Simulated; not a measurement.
Stretching the Sb1–Br4 bond in BrH2Sb (SMILES [Br][SbH2]) (multiplicity 1 held, fragments rigid). Energies count from the point at 2.546 Å.
Geometry at that point (charge 0, multiplicity 1):
```xyz
4

Sb    -0.59846    -0.60746     0.54115
H     -0.27152    -1.97207    -0.44923
H     -1.98548    -0.24329    -0.40408
Br     0.93653     0.94846    -0.76415
```

Restricted levels (R-, RO-) in cc, def2 and unpolarised 6-31G sets keep to the state of the molecule at rest. Active spaces are followed from a long bond inwards. Curves can end on different states.

Frozen-core correlation. Filled d and f shells under p-block atoms count as core.

The values were computed with an electronic-structure code. Each number belongs to the level named beside it. In def2 rows elements past Kr take small-core potentials, without spin–orbit coupling.

R-PBE/def2-TZVPP gives 77.17 kcal/mol for the energy at R = 8.146 Å.

### Question
Where do these levels fall relative to PBE: R-r2SCAN/def2-TZVPP, R-B3LYP/def2-TZVPP, R-wB97X-V/def2-TZVPP, R-MP2/def2-TZVPP, R-CCSD(T)/def2-TZVPP, SC-NEVPT2 on CASSCF(6,4)/def2-TZVPP, FIC-MRCISD+Q on CASSCF(6,4)/def2-TZVPP.

### Answer
R-r2SCAN/def2-TZVPP 6.91; R-B3LYP/def2-TZVPP 7.39; R-wB97X-V/def2-TZVPP 46.25; R-MP2/def2-TZVPP -0.19; R-CCSD(T)/def2-TZVPP -77.99; SC-NEVPT2 on CASSCF(6,4)/def2-TZVPP -11.23; FIC-MRCISD+Q on CASSCF(6,4)/def2-TZVPP -14.34 kcal/mol. 3 of 7 lie above PBE; the widest gap is to R-CCSD(T)/def2-TZVPP. At this distance the R-CCSD(T) curve has turned over and fallen far too low, which is a failure of coupled cluster on a closed-shell reference for a broken bond and not the bond's true energy.

Doubts at one or more of the structures used: a restricted determinant that unrestricted orbitals would lower (R-PBE/def2-TZVPP, R-r2SCAN/def2-TZVPP, R-B3LYP/def2-TZVPP, R-wB97X-V/def2-TZVPP, R-MP2/def2-TZVPP, R-CCSD(T)/def2-TZVPP); other coupled-cluster roots lie near (R-CCSD(T)/def2-TZVPP); T1 above 0.05 (R-CCSD(T)/def2-TZVPP); active orbitals that take no part (SC-NEVPT2 on CASSCF(6,4)/def2-TZVPP, FIC-MRCISD+Q on CASSCF(6,4)/def2-TZVPP).
